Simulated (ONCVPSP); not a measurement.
# Am ONCV: all-electron and pseudo phase curves

americium (Am), optimised norm-conserving Vanderbilt (ONCV), made with ONCVPSP 4.0.1 (LDA (Perdew-Wang 92), scalar-relativistic). Core [Xe] 4f14 5d10 5f6, reference 6s2 6p6 6d1 7s1 (charge +1). Waves: 6s+7s: rc 2.20 bohr, ncon 4, nbas 9, qcut 7.1 1/bohr, 2 projectors; 6p: rc 2.90 bohr, ncon 3, nbas 6, qcut 4.7 1/bohr, 3 projectors, debl 0.4 Ha; 6d: rc 4.00 bohr, ncon 4, nbas 8, qcut 4 1/bohr, 2 projectors, debl 2.9 Ha. Local part: polynomial inside 1.65 bohr (lpopt 5, dvloc0 3 Ha). Core correction: Teter function, fcfact 2.5, rcfact 1.75.

In the p channel the program set the typed energies aside and used -1.172, 0.050, 0.450 Ha.

The phase is arctan(r·R′/R) of the radial function R(r), unwrapped; energies in Ha, scanned from -4 to 5 Ha. A pole is an energy at which the radial function vanishes at the test radius. The pseudo phase is shifted by a multiple of π to meet the all-electron one at the reference energy, and phase errors are pseudo minus all-electron; the curves can meet again beyond the range given. Levels narrower than the energy grid can be missing from the lists of poles.

```tsv
channel	radius (bohr)	reference energy (Ha)	poles, all-electron	poles, pseudo	unbroken range about the reference energy with phases within 0.05 rad	phase error 1 Ha above the reference energy (rad)
s	2.23	-0.37	-1.99, 3.65	-1.99, 3.60	the whole range	-0.001
p	2.94	-1.17	-1.07, 1.91	-1.07, 1.91	below 3.5	+0.000
d	4.06	-0.30	-0.19, 1.19, 3.42	-0.19, 1.22, 3.48	below 0.2	+0.015
```

Phases in the d channel:

```
E (Ha)  all-electron  pseudo
 -3.98         1.472   1.472
 -3.50         1.464   1.464
 -3.02         1.454   1.454
 -2.54         1.441   1.441
 -2.06         1.422   1.422
 -1.58         1.393   1.393
 -1.10         1.335   1.336
 -0.62         1.121   1.124
 -0.14        -1.647  -1.644
  0.34        -3.509  -3.371
  0.82        -4.595  -4.584
  1.30        -4.741  -4.733
  1.78        -4.920  -4.903
  2.26        -7.332  -7.313
  2.74        -7.752  -7.752
  3.22        -7.832  -7.828
  3.70        -7.885  -7.873
  4.18        -7.962  -7.920
  4.66        -8.486  -7.999
```

The ONCVPSP run behind this took 5.8 s (wall time) on one thread (processor not recorded).
